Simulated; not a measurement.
**A relaxation, step by step**

C5H15OSi, doublet, PBE0-D4/def2-TZVP. Settings:

```yaml
hamiltonian: {xc: pbe0, dispersion: d4}
relax: {f_tol: 0.005, max_steps: 200}
```

Start, a step off a saddle point along its unstable mode:

```xyz
22
angstrom
H 1.7115 0.1235 0.2824
C 0.7407 -1.1585 -0.2458
Si -0.8930 -0.3870 0.1822
C -1.1306 1.1836 -0.7940
C -0.9981 -0.0599 2.0147
C -2.1692 -1.6725 -0.3297
O 2.2354 0.7221 0.4645
C 2.8865 1.2718 -0.6697
H 1.1132 -1.1837 -1.2642
H 1.2041 -1.9131 0.4060
H -0.3841 1.9265 -0.5037
H -1.0417 1.0086 -1.8691
H -2.1216 1.6059 -0.6049
H -0.2280 0.6536 2.3172
H -1.9742 0.3590 2.2751
H -0.8620 -0.9753 2.5957
H -3.1753 -1.2995 -0.1171
H -2.0357 -2.6096 0.2161
H -2.1106 -1.8916 -1.3985
H 2.1733 1.6395 -1.4206
H 3.5432 0.5356 -1.1535
H 3.5158 2.1210 -0.3830
```

| step | energy less the last (meV) | largest force component (eV/Å) |
| --- | --- | --- |
| 1 | 1166.2 | 10.948 |
| 2 | 84.0 | 1.127 |
| 3 | 28.6 | 0.297 |
| 4 | 12.2 | 0.450 |
| 5 | 7.7 | 0.275 |
| 6 | 2.4 | 0.068 |
| 7 | 1.5 | 0.024 |
| 8 | 1.0 | 0.030 |
| 9 | 0.6 | 0.035 |
| 10 | 0.4 | 0.038 |
| 11 | 0.2 | 0.040 |
| 12 | 0.1 | 0.035 |
| 13 | 0.1 | 0.015 |
| 14 | 0.0 | 0.005 |
| 15 | 0.0 | 0.002 |

Step 14, positions (Å) and forces (eV/Å):

```
atom       x       y       z      Fx      Fy      Fz
  H1   1.875   0.194   0.391   0.001   0.001   0.003
  C2   0.619  -1.440  -0.359   0.002  -0.001   0.000
 Si3  -0.929  -0.524   0.112   0.002   0.000  -0.001
  C4  -1.047   1.042  -0.907  -0.001   0.000   0.001
  C5  -0.868  -0.118   1.937   0.000   0.000  -0.001
  C6  -2.408  -1.626  -0.247   0.000   0.000   0.000
  O7   2.286   1.043   0.605  -0.001  -0.002  -0.005
  C8   2.931   1.522  -0.550  -0.002   0.000   0.005
  H9   1.043  -1.413  -1.361  -0.001   0.001   0.001
 H10   1.104  -2.158   0.300  -0.001   0.000  -0.001
 H11  -0.226   1.721  -0.664   0.000  -0.001   0.000
 H12  -1.010   0.826  -1.979   0.000  -0.001   0.000
 H13  -1.986   1.564  -0.706   0.000   0.000   0.000
 H14  -0.026   0.542   2.161  -0.001   0.000   0.000
 H15  -1.786   0.387   2.250   0.000   0.000   0.001
 H16  -0.763  -1.023   2.542   0.000   0.000   0.000
 H17  -3.336  -1.114   0.025   0.000   0.000   0.000
 H18  -2.356  -2.556   0.325   0.000   0.000   0.000
 H19  -2.463  -1.885  -1.307   0.000   0.000   0.001
 H20   2.236   1.672  -1.386   0.000   0.001  -0.001
 H21   3.737   0.856  -0.883   0.001   0.000  -0.001
 H22   3.372   2.488  -0.298   0.001   0.001  -0.001
```

Last step (15):

H1  (1.875, 0.195, 0.391)
C2  (0.620, -1.440, -0.359)
Si3  (-0.929, -0.524, 0.112)
C4  (-1.047, 1.042, -0.907)
C5  (-0.869, -0.119, 1.938)
C6  (-2.408, -1.626, -0.247)
O7  (2.285, 1.045, 0.604)
C8  (2.932, 1.522, -0.551)
H9  (1.044, -1.412, -1.360)
H10  (1.104, -2.158, 0.300)
H11  (-0.226, 1.721, -0.664)
H12  (-1.010, 0.826, -1.978)
H13  (-1.986, 1.564, -0.705)
H14  (-0.027, 0.542, 2.162)
H15  (-1.787, 0.386, 2.251)
H16  (-0.764, -1.024, 2.542)
H17  (-3.336, -1.114, 0.024)
H18  (-2.356, -2.556, 0.324)
H19  (-2.462, -1.884, -1.308)
H20  (2.238, 1.671, -1.387)
H21  (3.737, 0.854, -0.882)
H22  (3.373, 2.487, -0.300)
(Å)

Time: 38 s of wall clock on 4 CPU threads of an AMD EPYC 7R13 and a share of one NVIDIA H100; the host was shared. Peak host memory: 1 GiB.
